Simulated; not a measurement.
Two isomers of CH6BBrSi: A = `C[SiH2]BBr`, B = `B[SiH2]CBr`.

Program: an electronic-structure code. Geometries: PBE0-D4/def2-TZVP. ΔE: electronic, gas phase. CCSD(T)/CBS adds triple-zeta CCSD(T) − MP2 to the extrapolated MP2 energy (def2 sets, frozen cores). Functionals use def2-TZVPP. B3LYP here is the variant with VWN-RPA as its local correlation; programs differ in this. For Br outer-core shells are correlated without core-valence functions, which leaves a few kJ/mol of doubt a bond. Scalar relativity is left out up to krypton. Each species was taken in one conformer, which may not be the lowest.

**Question.** Which is lower in electronic energy at CCSD(T)/CBS, and by how much? (Estimate.)

**Answer.** The program gave: A, by 161.7 kJ/mol.

**Question.** Give E(B) − E(A) in kJ/mol with PBE0-D4, CCSD/def2-TZVPP, PBE-D4, B2PLYP, r2SCAN-D4, MP2/def2-TZVPP, B3LYP-D4. (Best estimate.)

**Answer.** The program gave: PBE0-D4 164.2, CCSD/def2-TZVPP 158.5, PBE-D4 164.1, B2PLYP 160.0, r2SCAN-D4 166.8, MP2/def2-TZVPP 164.4, B3LYP-D4 158.4. None reverses the order clearly.

Largest T1 diagnostic: 0.011.

In def2-TZVPP, CCSD(T) changes the Hartree–Fock value by +9.0 kJ/mol (the triples alone add +1.8 kJ/mol) and MP2 changes it by +13.2 kJ/mol.

Wall-clock times of runs on species here (10 atoms): PBE-D4/def2-TZVPP single point (2 runs), 1.9 to 2 s each; CCSD(T)/def2-TZVPP single point (2 runs), 68 s to 2.3 min each. They ran on 4 threads of Arm Neoverse V2 or Intel Xeon at 2.6 GHz. The hosts were shared, so the times are rough. The program was a development build.
